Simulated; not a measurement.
A set of 12 reactions (hydrogenolysis), with CCSD(T)/CBS values in kJ/mol:

```tsv
reaction	ΔE
`O[SiH2]O[SiH2]F` + H₂ → `O[SiH3]` + `O[SiH2]F`	111.6
`OCO[SiH2]F` + H₂ → `F[SiH3]` + `OCO`	88.3
`N#Cc1cccs1` + H₂ → `c1ccsc1` + `C#N`	-27.9
`C=C[SiH]1CN1` + H₂ → `C1N[SiH2]1` + `C=C`	-14.9
`O[CH2][ZnH]` + H₂ → `[CH3][ZnH]` + H₂O	-151.1
`OBO[SiH2][SiH3]` + H₂ → `[SiH3][SiH3]` + `OBO`	60.4
`OC1C=C1` + H₂ → `C1=CC1` + H₂O	-82.6
`[NH2][GeH2][SiH2]O` + H₂ → `[NH2][GeH3]` + `O[SiH3]`	-3.9
`CC(F)(F)C=O` + H₂ → `CC(F)F` + `C=O`	-34.0
`FC(F)O[SiH3]` + H₂ → `FCO[SiH3]` + H–F	-44.7
`CB(F)F` + H₂ → `FBF` + CH₄	-13.9
`CNC(C)=O` + H₂ → `CC=O` + CH₃NH₂	29.9
```

Program: an electronic-structure code. Geometries: PBE0-D4/def2-TZVP. ΔE: electronic, gas phase. CCSD(T)/CBS adds triple-zeta CCSD(T) − MP2 to the extrapolated MP2 energy (def2 sets, frozen cores). This one scheme is used for every species. Functionals use def2-TZVPP. B3LYP here is the variant with VWN-RPA as its local correlation; programs differ in this. For Ge outer-core shells are correlated without core-valence functions, which leaves a few kJ/mol of doubt a bond. Scalar relativity is left out up to krypton. One conformer a species, not always the lowest.

(1) Give the mean, mean absolute and largest difference (level minus CCSD(T)/CBS, kJ/mol) for: r2SCAN-D4, PBE0-D4, B3LYP-D4, ωB97X-V, r2SCAN, PBE0, B3LYP, MP2/def2-TZVPP, CCSD(T)/def2-TZVPP, HF/def2-QZVPP, SCS-MP2/def2-QZVPP, HF/CBS(def2), MP2/CBS(def2), CCSD/CBS(def2). (Estimate.)

The largest T1 diagnostic in the set is 0.015, for `C=O` (customary mark 0.02).

CCSD(T)/CBS is a level of theory with its own doubt, and the functionals carry their triple-zeta basis error, so these figures describe this set and don't rank the functionals.

Results:

(1) The program gave:
```
             level   mean  mean absolute  largest
         r2SCAN-D4    8.6            8.7     20.4
           PBE0-D4    2.5            6.8     13.2
          B3LYP-D4    4.1            4.7     13.2
           ωB97X-V    2.3            5.1     15.1
            r2SCAN    7.1            7.8     20.0
              PBE0   -2.1            7.0    -15.6
             B3LYP   -4.1            8.2    -11.9
    MP2/def2-TZVPP    3.0            3.8     12.6
CCSD(T)/def2-TZVPP   -0.6            2.3      5.4
     HF/def2-QZVPP  -15.2           16.3    -48.8
SCS-MP2/def2-QZVPP   -0.9            2.8    -10.6
      HF/CBS(def2)  -15.2           16.2    -49.0
     MP2/CBS(def2)    3.6            5.0     10.8
    CCSD/CBS(def2)   -4.3            4.3     -7.6
```

Wall times of runs on species here (2 to 12 atoms): PBE0-D4/def2-TZVPP single point (35 runs), 0.05 to 4.9 s each; r2SCAN-D4/def2-TZVPP single point (35 runs), 0.2 to 6.5 s each; wB97X-V/def2-TZVPP single point (35 runs), 0.15 to 9 s each; PBE0-D4/def2-TZVP relaxation (35 runs), 0.15 to 72 s each; MP2/def2-QZVPP single point (20 runs), 4.3 to 34 s each; PBE0-D4/def2-TZVP vibrational analysis (28 runs), 0.15 s to 3.5 min each. They ran on 2 to 4 threads of various AMD EPYC, Arm Neoverse and Intel Xeon processors (where recorded). Some hosts were shared, and the program was a development build.
